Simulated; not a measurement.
Reactions of C3H6ClGa, SMILES `C=[CH][Ga]([CH3])[Cl]`.

Gas-phase electronic energies from the program, PBE0-D4/def2-TZVP geometries. CCSD(T)/CBS adds triple-zeta CCSD(T) − MP2 to the extrapolated MP2 energy (def2 sets, frozen cores). This one scheme is used for every species. Triplets are unrestricted, without spin–orbit coupling. For Ga outer-core shells are correlated without core-valence functions, which leaves a few kJ/mol of doubt a bond. Scalar relativity is left out up to krypton. One conformer a species, not always the lowest.

(1) Order these by ΔE at CCSD(T)/CBS, lowest first. (Best estimate.)
A. `C=[CH][Ga]([CH3])[Cl]` → `C=[CH][GaH][Cl]` + `[CH2]` (triplet)
B. `C=[CH][Ga]([CH3])[Cl]` + NH₃ → `[CH3][Ga]([NH2])[Cl]` + ethylene
C. `C=[CH][Ga]([CH3])[Cl]` + HCl → `C=[CH][Ga]([Cl])[Cl]` + CH₄
D. `C=[CH][Ga]([CH3])[Cl]` + `CCN[SiH3]` → `CCN(C)[SiH3]` + `C=[CH][GaH][Cl]`

Largest T1 diagnostic: 0.012, for `C=[CH][GaH][Cl]`.

Results:

(1) C (-30.2 kcal/mol), B (-10.6 kcal/mol), D (+18.1 kcal/mol), A (+114.8 kcal/mol).

Wall times of runs on species here: PBE0-D4/def2-TZVP vibrational analysis (11 runs), 1.5 s to 5 min each. They ran on 2 to 4 threads of various AMD EPYC and Arm Neoverse processors (where recorded). Some shared hosts; development build.
